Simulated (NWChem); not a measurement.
System: BNH$_{6}$O; SMILES of its parts BO.N

NWChem input:

```
start job
memory heap 200 mb stack 900 mb global 1100 mb
geometry units angstroms noautosym nocenter noautoz
  B     -0.605960     0.247953    -0.003586
  H     -1.272085     0.179063     1.029794
  H     -1.278536     0.183968    -1.036660
  O      0.426502     1.232362     0.031792
  H      0.508094     1.673416    -0.814834
  N      0.191342    -1.236085     0.029664
  H      0.776214    -1.373571    -0.795794
  H     -0.465866    -2.013575     0.099319
  H      0.802102    -1.253937     0.847772
end
basis spherical
  * library def2-svpd
end
dft
  xc pbe0
  iterations 150
end
property
  response 1 0.0
end
task dft property
```

Structure relaxed at the PBE0/def2-SVP level.

Static field.

Q: Predict the main results of this run. (PBE0/def2-SVPD.) Quantities: isotropic polarisability (bohr³); anisotropy (bohr³).

A: 
```json
{
  "isotropic polarisability (bohr³)": "35.7",
  "anisotropy (bohr³)": "3.8"
}
```
